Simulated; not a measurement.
All-electron atom: As15+ in [Ar] (the NIST ground configuration). Calculated with a radial shooting solver on a logarithmic mesh with Libxc functionals: scalar-relativistic Kohn-Sham, PBE, spin-polarised, spherical densities, point nucleus.

Unscreened Slater integrals over Kohn-Sham orbitals (eV). They are taken over the spin-up orbitals.

\begin{tabular}{lr}
integral & value \\ \hline
F0(3p,3p) & 46.533 \\
F2(3p,3p) & 23.575 \\
F0(3p,3s) & 46.213 \\
G1(3p,3s) & 30.430 \\
F0(3p,2p) & 62.032 \\
F2(3p,2p) & 14.536 \\
G0(3p,2p) & 5.7870 \\
G2(3p,2p) & 6.2367 \\
F0(3p,2s) & 60.416 \\
G1(3p,2s) & 4.5311 \\
F0(3s,3s) & 45.983 \\
F0(3s,2p) & 60.501 \\
G1(3s,2p) & 5.7831 \\
F0(3s,2s) & 59.349 \\
G0(3s,2s) & 4.6108 \\
F0(2p,2p) & 140.84 \\
F2(2p,2p) & 66.685 \\
F0(2p,2s) & 129.37 \\
G1(2p,2s) & 74.124 \\
F0(2s,2s) & 122.03 \\
\end{tabular}

Run time: the run behind this took 0.1 s on one thread (processor not recorded).
